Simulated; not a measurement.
```yaml
crystal:
  periodic: [false, false, false]
  atoms:
    - {symbol: W, position_ang: [0.001388, -0.199419, -0.199399]}
    - {symbol: Br, position_ang: [-0.022526, 0.337183, 2.390555]}
    - {symbol: Br, position_ang: [0.019883, 0.210280, -2.557754]}
    - {symbol: Br, position_ang: [2.439680, -0.090181, -0.074733]}
    - {symbol: Br, position_ang: [-2.438311, -0.087079, -0.114649]}
    - {symbol: Br, position_ang: [0.002129, 2.388213, 0.356246]}
    - {symbol: Br, position_ang: [-0.002243, -2.558996, 0.199724]}
basis:
  gaussian: {orbitals: def2-TZVP, initial_orbitals: start.molden}
total_charge: 1
magnetization: {spin_polarized: true, initial_magnetization: 1}
hamiltonian: {xc: pbe0, dispersion: d4}
scf: {omitted_lower_state_checks: [starts]}
output: {orbitals: {seedname: orbitals}}
```

The file start.molden holds the orbitals of an earlier run on this structure, at another level or in another basis.

```sh
$ dft run in.yaml --threads 4 --pin off --events-out ev --progress --plain --max-ram 4787MiB
```

Question: Does this run fit into the memory that it is given?

Answer: No. It has 328 basis functions, and the program plans for 7 GiB where 5 GiB are given.

Time and hardware: the PBE0-D4/def2-TZVP single point behind this (7 atoms in its input) lasted 3.2 s of wall time on 4 threads of Arm Neoverse V2. The host was shared, so the time is rough. The program was a development build.
